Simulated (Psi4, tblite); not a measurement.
Intermolecular potential of CHF3 ··· C4H4S (SMILES FC(F)F and c1ccsc1). Monomers: optimised at B3LYP-D3(BJ) (def2-TZVP), held rigid. Orientation: lowest of the rigid-body minima from ten starts at GFN2-xTB. The monomers approach along the line of their centres of mass (distance R); nothing else relaxes.

Levels of theory: GFN2-xTB (tblite); SAPT0/jun-cc-pVDZ, frozen core (Psi4).

Interaction energies in kcal/mol:

```json
[
 {"R / Å": "3.12", "GFN2-xTB": "2.27"},
 {"R / Å": "3.30", "GFN2-xTB": "-1.02"},
 {"R / Å": "3.51", "GFN2-xTB": "-2.43"},
 {"R / Å": "3.71", "GFN2-xTB": "-2.70"},
 {"R / Å": "3.95", "GFN2-xTB": "-2.50"},
 {"R / Å": "4.07", "GFN2-xTB": "-2.33"},
 {"R / Å": "4.42", "GFN2-xTB": "-1.78"},
 {"R / Å": "4.70", "GFN2-xTB": "-1.39"},
 {"R / Å": "5.25", "GFN2-xTB": "-0.84"},
 {"R / Å": "5.90", "GFN2-xTB": "-0.46"},
 {"R / Å": "6.94", "GFN2-xTB": "-0.19"},
 {"R / Å": "8.24", "GFN2-xTB": "-0.07"}
]
```

Task: Predict the corresponding SAPT0/jun-cc-pVDZ column.

Result: 3.12: 8.19; 3.30: 2.35; 3.51: -0.91; 3.71: -2.15; 3.95: -2.52; 4.07: -2.48; 4.42: -2.08; 4.70: -1.71; 5.25: -1.12; 5.90: -0.69; 6.94: -0.36; 8.24: -0.18 (kcal/mol).
